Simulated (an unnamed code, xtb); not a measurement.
**Two structures of F2H4In2**

Structure I is a singlet given by its coordinates and structure II is a singlet given by its coordinates. Both are gas-phase species (loosely bound parts included), relaxed with PBE0-D4/def2-SVP.

I (Å):

```xyz
8

F    -0.2349   -0.5120   -0.0003
F     1.2838   -1.9595    1.0460
In    2.0374   -0.2828   -0.6762
In   -0.2306    1.2708    1.3166
H     0.4533   -1.5458    0.7454
H    -0.5014    0.5706    2.8636
H    -1.1488    2.4116    0.4118
H     1.5493    1.3104    0.8587
```

Close contacts (Å): F1–In3 2.38, F1–In4 2.22, F2–In3 2.52, In3–In4 3.40, F2–H5 0.98, In3–H5 2.48, In3–H8 2.27, In4–H6 1.72, In4–H7 1.72, In4–H8 1.84.

II (Å):

```yaml
atoms:
  - { symbol: F, position_ang: [-0.0088, -1.9192, -1.2640] }
  - { symbol: F, position_ang: [1.7141, -0.5116, -1.7156] }
  - { symbol: In, position_ang: [0.5230, 1.2869, -1.5730] }
  - { symbol: In, position_ang: [-1.6481, -0.4429, -1.0030] }
  - { symbol: H, position_ang: [0.8880, -1.3411, -1.4896] }
  - { symbol: H, position_ang: [1.7299, 2.4986, -1.9053] }
  - { symbol: H, position_ang: [-2.0024, -0.5710, 0.6780] }
  - { symbol: H, position_ang: [-2.6547, -0.7567, -2.3655] }
```

Close contacts (Å): F1–In4 2.22, F2–In3 2.16, In3–In4 2.83, F1–H5 1.09, In3–H6 1.74, In4–H7 1.72, In4–H8 1.72.

Energies in hartree; the thermal terms are from PBE0-D4/def2-SVP harmonic frequencies (ideal gas, rigid rotor, one conformer each, 298.15 K, 1 atm) and include the zero-point energy:

```
                              I           II
E, CCSD(T)/def2-SVP  −580.129900  −580.112205
    E, MP2/def2-SVP  −580.080405  −580.065464
  E, MP2/def2-TZVPP  −580.887945  −580.872083
  zero-point energy     0.033066     0.031569
       H(298 K) − E     0.041939     0.040210
       G(298 K) − E    −0.002113    −0.002999
```

Question: Correct the CCSD(T) difference for the basis set by the MP2 change, then work out ΔE, ΔE₀, ΔH and ΔG for I → II in kJ/mol (1 Eh = 2625.50 kJ/mol) and the equilibrium ratio [II]/[I].

Answer: 1. Differences II − I: CCSD(T) +0.017695, MP2 in the small set +0.014941, MP2 in the large set +0.015862 Eh.
2. ΔE = +0.017695 + (+0.015862 − (+0.014941)) = +0.018616 Eh = +48.88 kJ/mol.
3. ΔE₀ = ΔE + ΔZPE = +0.018616 + (−0.001497) Eh = +44.95 kJ/mol.
4. ΔH = ΔE + (−0.001729) Eh = +44.34 kJ/mol.
5. ΔG = ΔE + (−0.000886) Eh = +46.55 kJ/mol, so ΔS = (ΔH − ΔG)/T = −7.4 J/(mol K).
6. kT = 0.9442 mEh, so K = [II]/[I] = exp(−ΔG/kT) = exp(−18.78) ≈ 7.0 × 10^−9.

Structure I is favoured at this temperature. An error of 4 kJ/mol in ΔG would change K by a factor of 5. Mirror images and further conformers aren't counted.

Other levels gave ΔE = +43.5 (PBE0-D4/def2-SVP); +45.1 (HF/def2-SVP); +39.2 (MP2/def2-SVP); +46.5 (CCSD(T)/def2-SVP) kJ/mol. The correlated steps freeze 10 core orbitals; the filled d shell of In is correlated, in a basis made for valence electrons. Atoms past krypton carry core potentials in the def2 sets, without spin–orbit terms. Programs: unnamed code.

The unnamed code was a development build.
